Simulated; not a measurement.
`[CH3][SnH]([CH3])[OH]` + H₂O → `[CH3][SnH]([OH])[OH]` + CH₄  (formal hydrolysis of the Sn–C bond)

Calculated with an electronic-structure code (gas phase, PBE0-D4/def2-TZVP geometries, no zero-point term in ΔE). CCSD(T)/CBS adds triple-zeta CCSD(T) − MP2 to the extrapolated MP2 energy (def2 sets, frozen cores). This one scheme is used for every species. DFT in def2-TZVPP. Elements past krypton have def2 core potentials. For Sn outer-core shells are correlated without core-valence functions, which leaves a few kJ/mol of doubt a bond. Each species was taken in one conformer, which may not be the lowest.

```csv
level,ΔE (kJ/mol)
BHLYP,-60.3
SCS-MP2/def2-TZVPP,-54.4
```

Question: What does CCSD(T)/CBS give? (An estimate is asked.)

Answer: the program gave: -49.7 kJ/mol. The listed levels differ from it by -10.6, -4.7 kJ/mol.

Largest T1 diagnostic among the species: 0.013.

Leaving LDA and LC-ωPBE aside and taking each functional with its dispersion term where it has one, the values, not all of them listed here, spread over 16.0 kJ/mol, from B97M-V to HSE06-D4. LDA lies +5.7 kJ/mol from PBE without D4. The D4 term adds +3.2 kJ/mol with B3LYP and +1.9 kJ/mol with PBE0; it sums over pairs of atoms, weighted by their polarisabilities, and B3LYP, whose exchange is more repulsive, gets the larger term. At CCSD(T), def2-SVP lies −11.0 kJ/mol from the extrapolated value and def2-TZVPP −0.6 kJ/mol.

B3LYP here is the variant with VWN-RPA as its local correlation; programs differ in this.

CCSD(T)/CBS has its own doubt, a few kJ/mol and more with outer-core shells, so smaller differences from it don't rank the levels.

Wall-clock times of runs on species here (3 to 12 atoms): PBE0-D4/def2-TZVPP single point (4 runs), 0.2 to 3.4 s each; B97M-V/def2-TZVPP single point (4 runs), 0.55 to 11 s each; PBE0-D4/def2-TZVP relaxation (4 runs), 0.8 to 83 s each; CCSD(T)/def2-TZVPP single point (4 runs), 0.3 s to 4.9 min each. They ran on 2 to 4 threads of Arm Neoverse V1 (where recorded). Some hosts were shared with other jobs. The program was a development build.
